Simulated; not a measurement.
# Ligand exchange: C3H8AlCl + InH2(NH2) → C3H10AlN + InH2Cl

Species: C3H8AlCl `C[CH](C)[AlH][Cl]`, singlet; InH2(NH2), singlet; C3H10AlN `C[CH](C)[AlH][NH2]`, singlet; InH2Cl `[Cl][InH2]`, singlet. The partners trade Cl for NH2: Al–Cl and In–NH2 bonds give way to Al–NH2 and In–Cl.

Shapes, held fixed at every level: PBE0-D4/def2-TZVP. Flexible molecules stand in one conformer, not always the lowest. Programs: an electronic-structure code. Electronic energies: no zero-point or thermal term.

```csv
level,kind,ΔE (kJ/mol),less CCSD(T)/def2-TZVPP
BHLYP-D4/def2-TZVPP,global hybrid,-43.1,-9.2
PBE0-D4/def2-TZVPP,global hybrid,-37.6,-3.7
r2SCAN0-D4/def2-TZVPP,global hybrid,-40.2,-6.3
wB97X-V/def2-TZVPP,range-separated hybrid,-36.6,-2.7
B2PLYP/def2-TZVPP,double hybrid,-37.1,-3.2
MP2/def2-SVP,perturbation theory,-35.4,-1.5
MP2/def2-TZVPP,perturbation theory,-31.5,+2.4
CCSD(T)/def2-TZVPP,coupled cluster or CI,-33.9,0.0
```

The highest level, CCSD(T)/def2-TZVPP, gives ΔE = -33.9 kJ/mol; the levels span -43.1 to -31.5. The column of differences is taken from that level and isn't an error. No measured value is set beside it here. For atoms past krypton def2 sets carry core potentials with scalar relativity. Outer-core shells of In are correlated, in sets that cover them unevenly.

Timing: 31 timed runs behind this (inputs of 4 to 15 atoms) needed 0.4 s to 3.3 min of wall time each (median 5.5 s), on 2 to 4 threads of AMD EPYC 7R13 or Arm Neoverse V1 (where recorded), plus one NVIDIA H100 GPU for 7 of the runs. Some hosts and some GPUs were shared, so the times are rough. The program was a development build.
